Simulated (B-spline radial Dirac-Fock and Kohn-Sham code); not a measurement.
Electron momentum distribution of U³²⁺: Compton profiles

System: U³²⁺, configuration [Kr] 4d10 4f14.

Input file task.json (cfg lists n, l and occupation; rrms is the nuclear radius in fm):

```json
{"items": [{
  "Z": 92,
  "q": 32,
  "cfg": [[1, 0, 2], [2, 0, 2], [2, 1, 6], [3, 0, 2], [3, 1, 6], [3, 2, 10], [4, 0, 2], [4, 1, 6], [4, 2, 10], [4, 3, 14]],
  "A": 238,
  "rrms": 5.8571,
  "do": ["scatter"],
  "s": [0.0, 0.05, 0.1, 0.15, 0.2, 0.25, 0.3, 0.35, 0.4, 0.45, 0.5, 0.6, 0.7, 0.8, 0.9, 1.0, 1.1, 1.2, 1.4, 1.6, 1.8, 2.0, 2.5, 3.0, 3.5, 4.0, 5.0, 6.0],
  "pz": [0, 0.1, 0.2, 0.3, 0.4, 0.5, 0.6, 0.8, 1.0, 1.2, 1.4, 1.6, 1.8, 2.0, 2.5, 3.0, 4.0, 5.0, 7.0, 10.0, 15.0, 20.0, 30.0, 40.0, 60.0, 100.0],
  "hv_scatter": [2000, 5000, 8047.8, 30000, 50000, 100000, 200000, 1000000]
}]}
```

Run with: `python xray_run.py task.json out`

Model: the impulse approximation on Dirac-Fock densities. Program: a radial finite-basis atomic code. pz is in atomic units of momentum; subshell profiles are per electron, for a selection of subshells; open shells are spread over both j values by their weights.

| pz | J total | J 3s1/2 | J 3p3/2 | J 4d5/2 | J 4f7/2 |
| --- | --- | --- | --- | --- | --- |
| 0 | 2.633 | 0.0583 | 0.0378 | 0.0587 | 0.0454 |
| 0.6 | 2.627 | 0.0579 | 0.0378 | 0.0587 | 0.0454 |
| 0.8 | 2.622 | 0.0576 | 0.0378 | 0.0587 | 0.0454 |
| 1 | 2.615 | 0.0573 | 0.0378 | 0.0587 | 0.0454 |
| 1.2 | 2.607 | 0.0569 | 0.0378 | 0.0587 | 0.0454 |
| 1.4 | 2.597 | 0.0564 | 0.0378 | 0.0587 | 0.0454 |
| 1.6 | 2.586 | 0.0558 | 0.0378 | 0.0587 | 0.0454 |
| 1.8 | 2.573 | 0.0552 | 0.0378 | 0.0587 | 0.0454 |
| 2 | 2.558 | 0.0545 | 0.0378 | 0.0587 | 0.0454 |
| 2.5 | 2.514 | 0.0525 | 0.0377 | 0.0584 | 0.0454 |
| 3 | 2.458 | 0.0502 | 0.0375 | 0.0580 | 0.0454 |
| 4 | 2.310 | 0.0447 | 0.0370 | 0.0556 | 0.0450 |
| 5 | 2.118 | 0.0386 | 0.0360 | 0.0507 | 0.0439 |
| 7 | 1.658 | 0.0264 | 0.0323 | 0.0342 | 0.0380 |
| 10 | 1.052 | 0.0126 | 0.0235 | 0.0118 | 0.0236 |
| 15 | 0.5307 | 0.00485 | 0.00921 | 0.00259 | 0.00720 |
| 20 | 0.3034 | 0.00446 | 0.00294 | 0.00238 | 0.00193 |
| 30 | 0.1222 | 0.00233 | 0.00163 | 0.000939 | 0.000152 |
| 40 | 0.05889 | 0.000595 | 0.00125 | 0.000243 | 1.62e-05 |
| 60 | 0.01944 | 0.000140 | 0.000350 | 1.83e-05 | < 1e-6 |
| 100 | 0.004611 | 8.53e-05 | 2.58e-05 | < 1e-6 | < 1e-6 |

J(0) = 2.633. The 4f7/2 subshell gives the largest part, 14 %.

Mean momentum ⟨p⟩ by subshell (a.u.): 1s1/2 111, 2s1/2 39.6, 2p1/2 51.3, 2p3/2 41.3, 3s1/2 19.7, 3p1/2 23.4, 3p3/2 20.4, 3d3/2 24.5, 3d5/2 23.6, 4s1/2 10.6, 4p1/2 11.9, 4p3/2 10.8, 4d3/2 12.2, 4d5/2 11.8, 4f5/2 13.0, 4f7/2 12.8.

Values without a named source are computed, but for edge energies of neutral atoms, which are taken from tables.
